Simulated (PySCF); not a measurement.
# A series of derivatives of [SiH3][CH2][GeH3]

Parent skeleton `[SiH3:1][CH2:2][GeH3:3]`; one hydrogen on atom 1 is replaced by X. Hydrogens on one atom are averaged.

Computational details: PBE0-D3(BJ)/def2-SVP geometry, σ from GIAO-PBE0/pcSseg-1, in PySCF (relativity neglected, equivalent nuclei averaged, gas phase, one conformer).

Referencing at the same level of theory: 29Si (σ = 351.99 ppm), 13C (σ = 184.41 ppm), 1H (σ = 31.27 ppm) vs TMS; 73Ge (σ = 1330.28 ppm) against GeMe4.

Parent (X = H): Si1 -64.4, C2 -15.4, Ge3 -212.7, H(Si1) 4.02, H(C2) -0.14, H(Ge3) 3.95 ppm. Effects are Δδ = δ(X) − δ(H), positive for deshielding.

Question: Give Δδ (ppm) for X = C(S)CH3, CH2CN, SSiH3, CF3, SH.

Answer: 
```csv
X,SMILES,Si1,C2,Ge3,H(Si1),H(C2),H(Ge3)
C(S)CH3,CC(=S)[SiH2][CH2][GeH3],+17.4,+1.9,-9.0,+0.61,+0.31,-0.19
CH2CN,N#CC[SiH2][CH2][GeH3],+30.6,+1.1,-12.0,+0.33,+0.39,+0.05
SSiH3,[SiH3]S[SiH2][CH2][GeH3],+48.7,+7.3,-11.3,+0.71,+0.47,+0.01
CF3,FC(F)(F)[SiH2][CH2][GeH3],+27.9,-1.2,-3.4,+0.30,+0.15,+0.13
SH,S[SiH2][CH2][GeH3],+43.5,+12.0,-15.7,+0.72,+0.23,-0.04
```

Question: Which position responds most, and to which substituents?

Answer: Si1: from +17.4 ppm with C(S)CH3 to +48.7 ppm with SSiH3.

Timing: 6 timed runs behind this (PBE0/pcSseg-1 NMR shielding; inputs of 11 to 16 atoms) needed 13 to 49 s of wall time each (median 41 s), on one thread of various Arm Neoverse processors. The hosts were shared, so the times are rough.
